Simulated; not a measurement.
The uranium ion U28+, configuration [Kr] 4d10 4f14 5s2 5p1 5f1 (not the ground configuration). Method: Dirac Kohn-Sham, LDA (Slater exchange, Perdew-Wang correlation), spin-unpolarised, spherical densities, point nucleus; open shells are shared between the two j in proportion to 2j + 1; computed with a radial shooting solver on a logarithmic mesh with Libxc functionals.

Unscreened Slater integrals over Kohn-Sham orbitals (eV). Large and small components are both included.

\begin{tabular}{lr}
integral & value \\ \hline
F0(5f7/2,5f7/2) & 31.197 \\
F2(5f7/2,5f7/2) & 16.146 \\
F4(5f7/2,5f7/2) & 11.076 \\
F6(5f7/2,5f7/2) & 8.3946 \\
F0(5f7/2,5f5/2) & 31.309 \\
F2(5f7/2,5f5/2) & 16.201 \\
F4(5f7/2,5f5/2) & 11.112 \\
G2(5f7/2,5f5/2) & 16.163 \\
G4(5f7/2,5f5/2) & 11.089 \\
G6(5f7/2,5f5/2) & 8.4037 \\
F0(5f7/2,5p3/2) & 33.082 \\
F2(5f7/2,5p3/2) & 16.994 \\
G2(5f7/2,5p3/2) & 15.950 \\
G4(5f7/2,5p3/2) & 11.175 \\
F0(5f7/2,5p1/2) & 34.100 \\
G4(5f7/2,5p1/2) & 10.388 \\
F0(5f5/2,5f5/2) & 31.424 \\
F2(5f5/2,5f5/2) & 16.261 \\
F4(5f5/2,5f5/2) & 11.152 \\
F0(5f5/2,5p3/2) & 33.225 \\
F2(5f5/2,5p3/2) & 17.110 \\
G2(5f5/2,5p3/2) & 16.101 \\
G4(5f5/2,5p3/2) & 11.285 \\
F0(5f5/2,5p1/2) & 34.263 \\
G2(5f5/2,5p1/2) & 15.182 \\
F0(5p3/2,5p3/2) & 35.572 \\
F2(5p3/2,5p3/2) & 19.123 \\
F0(5p3/2,5p1/2) & 36.921 \\
G2(5p3/2,5p1/2) & 18.818 \\
F0(5p1/2,5p1/2) & 38.550 \\
\end{tabular}

Run time: the run behind this took 0.17 s (wall time) on one thread (processor not recorded).
